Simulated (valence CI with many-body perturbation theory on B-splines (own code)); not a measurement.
# Forbidden lines of Lr21+

Computed by configuration interaction combined with many-body perturbation theory (CI+MBPT): four valence electrons over a frozen Dirac-Fock core [Xe] 4f14 5d10, radial functions for each j: 8 s, 8 p, 9 d, 9 f, 6 g, 3 h, 2 i, with the one-electron correlation potential Σ1 (screened to all orders), the two-electron term Σ2, the three-electron term Σ3, Breit, model QED; selected single and double excitations, second order for the rest (own B-spline code, finite nucleus).

No measured spectrum was set against this ion. As an estimate, terms of the open shell hold to a few per cent of their energy, and close levels can change places; configurations with another count of f electrons can be misplaced by thousands of cm⁻¹. Core correlation moves these levels by up to 16000 cm⁻¹, and in measured spectra 5 to 20 % of such shifts remained as error; rates that hang on mixing are uncertain with them.

Lines 1 to 44 of 44 in falling wavelength, among levels below 214270 cm⁻¹, chosen from the decays that carry over 1 % of a level's rate. Wavelengths and rates use the calculated energies, so an error of 2000 cm⁻¹ moves a line at 8706 Å by 17 % and its rate by three times that or more. Electric multipoles are in the length gauge, E1 and E2 with the static RPA response of the core. Weak lines are less certain than strong ones. Lines between different terms over intervals too small for the method are left out, as are lines whose strength nearly cancels. The highest levels of a list are the least certain.

Levels are named by their leading jj configuration (3d3/2^4 stands for four electrons in 3d with j = 3/2), which in mixed levels can hold well under half, so a name can repeat and another be missing. Letters in brackets count levels of one name in rising energy.

| λ vac (Å) | Upper | Lower | Type | A (s⁻¹) | Branch % |
| --- | --- | --- | --- | --- | --- |
| 11840 | (5f5/2 5f7/2 6s^2) J=1 | (5f5/2 5f7/2 6s^2) J=2 | M1 | 6.21e+00 | 2.8 |
| 8706 | (5f5/2^2 6s^2) J=2 | (5f5/2^2 6s^2) J=4 | E2 | 1.08e-03 | 100.0 |
| 8593 | (5f5/2^2 5f7/2 6s) J=8 | (5f5/2^2 5f7/2 6s) J=7 [a] | M1 | 4.28e+01 | 100.0 |
| 6581 | (5f5/2 5f7/2^2 6s) J=8 | (5f5/2^2 5f7/2 6s) J=7 [b] | M1 | 4.35e+01 | 7.7 |
| 5689 | (5f5/2 5f7/2 6s^2) J=2 | (5f5/2 5f7/2 6s^2) J=3 | M1 | 3.82e+01 | 7.4 |
| 4927 | (5f5/2 5f7/2 6s^2) J=6 | (5f5/2 5f7/2 6s^2) J=5 | M1 | 1.22e+02 | 100.0 |
| 4801 | (5f5/2 5f7/2 6s^2) J=1 | (5f5/2^2 6s^2) J=0 | M1 | 1.34e+02 | 60.0 |
| 4006 | (5f7/2^2 6s^2) J=6 | (5f5/2 5f7/2 6s^2) J=6 | M1 | 1.13e+02 | 13.2 |
| 3978 | (5f5/2 5f7/2^2 6s) J=8 | (5f5/2^2 5f7/2 6s) J=8 | M1 | 2.22e+02 | 39.5 |
| 3922 | (5f5/2 5f7/2^2 6s) J=7 [b] | (5f5/2^2 5f7/2 6s) J=7 [b] | M1 | 2.07e+02 | 1.1 |
| 3621 | (5f5/2 5f7/2 6s^2) J=3 | (5f5/2^2 6s^2) J=2 | M1 | 4.08e+02 | 94.2 |
| 3560 | (5f7/2 6s^2 6p1/2) J=3 | (5f5/2 6s^2 6p1/2) J=2 | M1 | 2.54e+02 | 3.4 |
| 3541 | (5f7/2^2 6s^2) J=2 | (5f5/2 5f7/2 6s^2) J=1 | M1 | 1.58e+02 | 14.6 |
| 3118 | (5f5/2 5f7/2 6s^2) J=5 | (5f5/2^2 6s^2) J=4 | M1 | 7.23e+02 | 100.0 |
| 3047 | (5f5/2^2 6s^2) J=0 | (5f5/2^2 6s^2) J=2 | E2 | 7.76e-01 | 100.0 |
| 2847 | (5f7/2^2 6s^2) J=4 | (5f5/2 5f7/2 6s^2) J=3 | M1 | 5.04e+02 | 49.9 |
| 2830 | (5f7/2^2 6s^2) J=4 | (5f5/2 5f7/2 6s^2) J=4 | M1 | 4.28e+02 | 42.3 |
| 2726 | (5f7/2^2 6s^2) J=2 | (5f5/2 5f7/2 6s^2) J=2 | M1 | 6.16e+02 | 56.8 |
| 2719 | (5f5/2 5f7/2^2 6s) J=8 | (5f5/2^2 5f7/2 6s) J=7 [a] | M1 | 2.94e+02 | 52.3 |
| 2696 | (5f5/2 5f7/2^2 6s) J=7 [b] | (5f5/2^2 5f7/2 6s) J=6 [b] | M1 | 3.92e+02 | 2.2 |
| 2571 | (5f5/2 5f7/2 6s^2) J=4 | (5f5/2^2 6s^2) J=4 | M1 | 2.56e+02 | 99.4 |
| 2557 | (5f5/2 5f7/2 6s^2) J=3 | (5f5/2^2 6s^2) J=4 | M1 | 2.53e+01 | 5.8 |
| 2378 | (5f5/2 5f7/2^2 6s) J=6 [a] | (5f5/2^2 5f7/2 6s) J=5 [a] | M1 | 1.01e+03 | 3.2 |
| 2372 | (5f7/2^2 6s^2) J=4 | (5f5/2 5f7/2 6s^2) J=5 | M1 | 6.92e+01 | 6.8 |
| 2277 | (5f7/2 6s^2 6p1/2) J=4 | (5f5/2 6s^2 6p1/2) J=3 | M1 | 9.99e+02 | 9.4 |
| 2213 | (5f5/2 5f7/2 6s^2) J=2 | (5f5/2^2 6s^2) J=2 | M1 | 4.81e+02 | 92.6 |
| 2210 | (5f7/2^2 6s^2) J=6 | (5f5/2 5f7/2 6s^2) J=5 | M1 | 7.41e+02 | 86.8 |
| 1864 | (5f5/2 5f7/2 6s^2) J=1 | (5f5/2^2 6s^2) J=2 | M1 | 8.17e+01 | 36.7 |
| 1843 | (5f7/2^2 6s^2) J=2 | (5f5/2 5f7/2 6s^2) J=3 | M1 | 2.98e+02 | 27.6 |
| 1478 | (5f7/2^2 6s^2) J=0 | (5f5/2 5f7/2 6s^2) J=1 | M1 | 3.01e+03 | 98.9 |
| 791.8 | (5f5/2 6s^2 6p1/2) J=2 | (5f5/2^2 6s^2) J=0 | E2 | 8.84e+01 | 1.3 |
| 748.7 | (5f7/2 6s^2 6p1/2) J=3 | (5f5/2 5f7/2 6s^2) J=1 | E2 | 1.45e+02 | 2.0 |
| 704.2 | (5f7/2 6s^2 6p1/2) J=3 | (5f5/2 5f7/2 6s^2) J=2 | E2 | 2.65e+02 | 3.6 |
| 676.5 | (5f5/2 6s^2 6p1/2) J=3 | (5f5/2^2 6s^2) J=2 | E2 | 1.59e+02 | 2.2 |
| 662.8 | (5f7/2 6s^2 6p1/2) J=4 | (5f5/2 5f7/2 6s^2) J=6 | E2 | 6.76e+02 | 6.4 |
| 628.5 | (5f5/2 6s^2 6p1/2) J=2 | (5f5/2^2 6s^2) J=2 | E2 | 1.10e+03 | 15.7 |
| 627.7 | (5f5/2 6s^2 6p1/2) J=3 | (5f5/2^2 6s^2) J=4 | E2 | 1.40e+03 | 19.5 |
| 626.6 | (5f7/2 6s^2 6p1/2) J=3 | (5f5/2 5f7/2 6s^2) J=3 | E2 | 5.84e+02 | 7.9 |
| 625.8 | (5f7/2 6s^2 6p1/2) J=3 | (5f5/2 5f7/2 6s^2) J=4 | E2 | 5.69e+02 | 7.7 |
| 609.3 | (5f7/2 6s^2 6p1/2) J=4 | (5f5/2 5f7/2 6s^2) J=3 | E2 | 1.87e+02 | 1.8 |
| 608.5 | (5f7/2 6s^2 6p1/2) J=4 | (5f5/2 5f7/2 6s^2) J=4 | E2 | 3.74e+02 | 3.5 |
| 600.2 | (5f7/2 6s^2 6p1/2) J=3 | (5f5/2 5f7/2 6s^2) J=5 | E2 | 5.38e+02 | 7.3 |
| 586.2 | (5f5/2 6s^2 6p1/2) J=2 | (5f5/2^2 6s^2) J=4 | E2 | 1.51e+03 | 21.6 |
| 584.2 | (5f7/2 6s^2 6p1/2) J=4 | (5f5/2 5f7/2 6s^2) J=5 | E2 | 1.05e+03 | 9.9 |

Timing: the run behind this took 7.6 min of wall time on one thread of Arm Neoverse V1. The host was shared with other jobs, which can slow a run.
